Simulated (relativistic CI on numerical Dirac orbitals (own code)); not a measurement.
## Inner-shell lines of La⁴¹⁺

Method of calculation: Dirac-Coulomb-Breit CI, KLI orbitals optimised for each configuration, QED by a radiative potential, unscaled Slater integrals (own radial code, finite nucleus).

Configuration list (outside the closed core 1s2 2p6): 2s2.3s2.3p4, 2s.3s2.3p5, 2s.3s2.3p4.4p, 2s.3s.3p6, 2s.3s.3p5.4p, 2s2.3s.3p5. Levels of other configurations are missing.

The table holds the strongest lines. The upper levels have an inner-shell vacancy. Auger decay, open to those above the ionisation limit, is not computed, and radiative decays to configurations outside the model are missing too. Absolute energies can be off by a few tenths of a per cent, so close lines can change order. LS names give the leading component, which can be well under half, for lower levels too. Brackets number the levels in order of energy.

| E (eV) | Upper | Lower | A (s⁻¹) | gA (s⁻¹) |
| --- | --- | --- | --- | --- |
| 5436.2 | 2s.3s2.3p5 3P°_2 [10] | 2s2.3s2.3p4 1D_2 [4] | 6.68e+13 | 3.34e+14 |
| 5437.3 | 2s.3s2.3p5 3P°_1 [13] | 2s2.3s2.3p4 3P_0 [5] | 1.01e+14 | 3.04e+14 |
| 5440.6 | 2s.3s2.3p5 1P°_1 [11] | 2s2.3s2.3p4 1D_2 [4] | 1.37e+14 | 4.12e+14 |
| 5444.1 | 2s.3s2.3p5 3P°_2 [10] | 2s2.3s2.3p4 3P_1 [3] | 7.66e+13 | 3.83e+14 |
| 5532.4 | 2s.3s2.3p5 1P°_1 [11] | 2s2.3s2.3p4 1S_0 [2] | 8.17e+13 | 2.45e+14 |
| 5542.7 | 2s.3s2.3p5 3P°_1 [13] | 2s2.3s2.3p4 1D_2 [4] | 2.18e+14 | 6.54e+14 |
| 5543.0 | 2s.3s2.3p5 3P°_2 [10] | 2s2.3s2.3p4 3P_2 [1] | 1.34e+14 | 6.69e+14 |
| 5547.4 | 2s.3s2.3p5 1P°_1 [11] | 2s2.3s2.3p4 3P_2 [1] | 1.91e+14 | 5.74e+14 |
| 5548.6 | 2s.3s.3p6 3S_1 [14] | 2s2.3s.3p5 3P°_2 [6] | 2.07e+14 | 6.20e+14 |
| 5548.8 | 2s.3s2.3p5 3P°_0 [12] | 2s2.3s2.3p4 3P_1 [3] | 2.47e+14 | 2.47e+14 |
| 5550.6 | 2s.3s2.3p5 3P°_1 [13] | 2s2.3s2.3p4 3P_1 [3] | 3.94e+13 | 1.18e+14 |
| 6964.5 | 2s.3s.3p5.4p 3D_3 [55] | 2s2.3s.3p5 3P°_2 [6] | 3.28e+13 | 2.30e+14 |
| 6974.5 | 2s.3s2.3p4.4p 3D°_3 [17] | 2s2.3s2.3p4 3P_2 [1] | 3.41e+13 | 2.38e+14 |
| 6978.2 | 2s.3s2.3p4.4p 3F°_3 [36] | 2s2.3s2.3p4 1D_2 [4] | 3.63e+13 | 2.54e+14 |
| 6978.9 | 2s.3s2.3p4.4p 3P°_1 [18] | 2s2.3s2.3p4 3P_2 [1] | 3.71e+13 | 1.11e+14 |
| 6979.2 | 2s.3s2.3p4.4p 5D°_2 [33] | 2s2.3s2.3p4 3P_1 [3] | 2.74e+13 | 1.37e+14 |
| 6980.1 | 2s.3s2.3p4.4p 3D°_2 [19] | 2s2.3s2.3p4 3P_2 [1] | 2.33e+13 | 1.16e+14 |
| 6988.0 | 2s.3s2.3p4.4p 3P°_1 [57] | 2s2.3s2.3p4 3P_0 [5] | 3.68e+13 | 1.10e+14 |
| 7005.4 | 2s.3s.3p5.4p 3P_2 [67] | 2s2.3s.3p5 3P°_2 [6] | 2.73e+13 | 1.36e+14 |
| 7005.6 | 2s.3s.3p5.4p 5P_3 [68] | 2s2.3s.3p5 3P°_2 [6] | 3.08e+13 | 2.16e+14 |
| 7010.3 | 2s.3s.3p5.4p 3P_1 [69] | 2s2.3s.3p5 3P°_2 [6] | 4.94e+13 | 1.48e+14 |
| 7012.5 | 2s.3s2.3p4.4p 3D°_3 [23] | 2s2.3s2.3p4 3P_2 [1] | 2.01e+13 | 1.41e+14 |
| 7014.8 | 2s.3s.3p5.4p 3D_3 [70] | 2s2.3s.3p5 3P°_2 [6] | 2.75e+13 | 1.93e+14 |
| 7015.1 | 2s.3s2.3p4.4p 3S°_1 [24] | 2s2.3s2.3p4 3P_2 [1] | 4.02e+13 | 1.21e+14 |
| 7017.3 | 2s.3s.3p5.4p 3P_2 [71] | 2s2.3s.3p5 3P°_2 [6] | 2.36e+13 | 1.18e+14 |
| 7017.7 | 2s.3s2.3p4.4p 3P°_2 [25] | 2s2.3s2.3p4 3P_2 [1] | 5.50e+13 | 2.75e+14 |
| 7018.2 | 2s.3s2.3p4.4p 3P°_2 [47] | 2s2.3s2.3p4 1D_2 [4] | 2.19e+13 | 1.09e+14 |
| 7018.4 | 2s.3s2.3p4.4p 3S°_1 [41] | 2s2.3s2.3p4 3P_1 [3] | 3.92e+13 | 1.18e+14 |
| 7019.0 | 2s.3s2.3p4.4p 3D°_2 [42] | 2s2.3s2.3p4 3P_1 [3] | 4.46e+13 | 2.23e+14 |
| 7019.1 | 2s.3s2.3p4.4p 3D°_3 [27] | 2s2.3s2.3p4 3P_2 [1] | 4.79e+13 | 3.35e+14 |
| 7019.6 | 2s.3s2.3p4.4p 1P°_1 [31] | 2s2.3s2.3p4 1S_0 [2] | 5.88e+13 | 1.76e+14 |
| 7020.0 | 2s.3s2.3p4.4p 1F°_3 [48] | 2s2.3s2.3p4 1D_2 [4] | 6.41e+13 | 4.48e+14 |
| 7021.6 | 2s.3s2.3p4.4p 3D°_2 [44] | 2s2.3s2.3p4 3P_1 [3] | 2.15e+13 | 1.08e+14 |
| 7023.3 | 2s.3s2.3p4.4p 1P°_1 [66] | 2s2.3s2.3p4 3P_0 [5] | 6.75e+13 | 2.02e+14 |
| 7023.7 | 2s.3s2.3p4.4p 1D°_2 [51] | 2s2.3s2.3p4 1D_2 [4] | 4.51e+13 | 2.26e+14 |

The run behind this took 0.24 s of wall time on one thread (processor not recorded).
